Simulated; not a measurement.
All-electron atom: Ca+ in [Ar] 4s1.

All-electron calculation, Dirac Kohn-Sham, BLYP, spin-unpolarised, spherical densities, point nucleus. Program: a radial shooting solver on a logarithmic mesh with Libxc functionals.

Energy parts (Ry):
total: -1360.67936
kinetic: 1371.47805
electron-nucleus: -3223.33390
Hartree: 563.34648
exchange-correlation: -72.16999

Orbitals (lengths in bohr, moments of r in powers of bohr):
orbital  occ.  eigenvalue (Ry)      <r^4>  small-component weight
1s1/2       2        -290.8821  0.0001625                5.11e-03
2s1/2       2        -30.95803    0.04397                8.56e-04
2p1/2       2        -25.30147    0.03625                8.36e-04
2p3/2       4        -25.03005    0.03723                8.28e-04
3s1/2       2         -3.94823      3.875                1.67e-04
3p1/2       2         -2.56716      6.286                1.39e-04
3p3/2       4         -2.53858      6.446                1.38e-04
4s1/2       1         -0.66035      325.3                2.30e-05

The highest occupied level is 4s1/2 at -8.984 eV. For comparison, the ionisation energy in NIST's Atomic Spectra Database is 11.872 eV (measured). In exact Kohn-Sham theory the highest level is minus the ionisation energy, but local and semilocal functionals leave it too shallow, through self-interaction and a potential that decays too fast; potentials with the right tail come closer.

Beside tabulated values, note that spin-unpolarised runs miss the spin-polarisation part of the exchange energy of open shells.

Run time: the calculation behind this took 0.08 s on one thread (processor not recorded).
